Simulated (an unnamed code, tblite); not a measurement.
Spin states of CoCp(CO)2 (C₇H₅CoO₂), formally d⁸, each relaxed with PBE-D4/def2-SVP in the unnamed code. Electronic energies in the gas phase.

The xTB rows come from tblite.

Singlet geometry:

```xyz
15

Co    0.265   -0.644   -0.134
C    -1.219    0.696   -0.649
C     0.064    1.323   -0.884
C     0.754    1.339    0.354
C    -0.116    0.754    1.366
C    -1.349    0.395    0.753
H    -1.984    0.513   -1.413
H     0.439    1.684   -1.848
H     1.769    1.716    0.529
H     0.142    0.625    2.424
H    -2.217   -0.060    1.243
C    -0.091   -1.859   -1.307
O    -0.339   -2.676   -2.100
C     1.519   -1.586    0.588
O     2.363   -2.221    1.078
```

Triplet geometry:

```csv
atom,x (Å),y (Å),z (Å)
Co1,-0.693,0.030,-0.622
C2,1.420,0.709,0.046
C3,1.194,-0.653,0.433
C4,0.112,-0.671,1.375
C5,-0.400,0.656,1.485
C6,0.408,1.510,0.650
H7,2.178,1.058,-0.665
H8,1.791,-1.519,0.123
H9,-0.289,-1.560,1.877
H10,-1.235,0.975,2.120
H11,0.289,2.594,0.533
C12,-0.272,0.229,-2.380
O13,0.002,0.203,-3.508
C14,-1.922,-1.307,-0.679
O15,-2.583,-2.255,-0.787
```

Run but left out: HF/STO-3G, PBE-QIDH/def2-TZVP (singlet: restricted singlet, unstable in another Hartree–Fock run and untested here).

Only these spin states were relaxed.

Q: Estimate which spin state lies lowest at each of these levels, and by how much: GFN1-xTB; GFN2-xTB; PBE-D4/def2-TZVP; r2SCAN-D4/def2-TZVP; PBE0-D4/def2-TZVP.

A: 
```tsv
level	triplet − singlet (kcal/mol)	lowest of these
GFN1-xTB	43.0	singlet
GFN2-xTB	45.1	singlet
PBE-D4/def2-TZVP	30.4	singlet
r2SCAN-D4/def2-TZVP	22.8	singlet
PBE0-D4/def2-TZVP	15.2	singlet
```

Change of the triplet − singlet gap on mixing in exact exchange, in kcal/mol: PBE to PBE0 (25 % exact exchange) -15.2. The xTB methods have no term that favours high spin, so they put low spin too low.

```csv
state,donor atoms,mean metal–ligand distance (Å),range (Å),Mulliken spin on the metal (PBE0)
singlet,7,1.990,1.73–2.12,0
triplet,7,2.134,1.82–2.32,1.80
```

⟨S²⟩ at PBE0-D4/def2-TZVP: singlet 0.00 (pure 0.00), triplet 2.06 (pure 2.00).

Wall time of the runs with 15 atoms in the input: PBE-D4/def2-TZVP single point in the unnamed code (2 runs), 6.5 to 15 s each on 4 threads; r2SCAN-D4/def2-TZVP single point in the unnamed code (2 runs), 13 to 33 s each on 4 threads; PBE0-D4/def2-TZVP single point in the unnamed code (2 runs), 21 to 32 s each on 4 threads; PBE-D4/def2-SVP relaxation in the unnamed code (2 runs), 15 to 89 s each on 4 threads. They ran on Arm Neoverse V2. The hosts were shared with other jobs. The unnamed code was a development build.
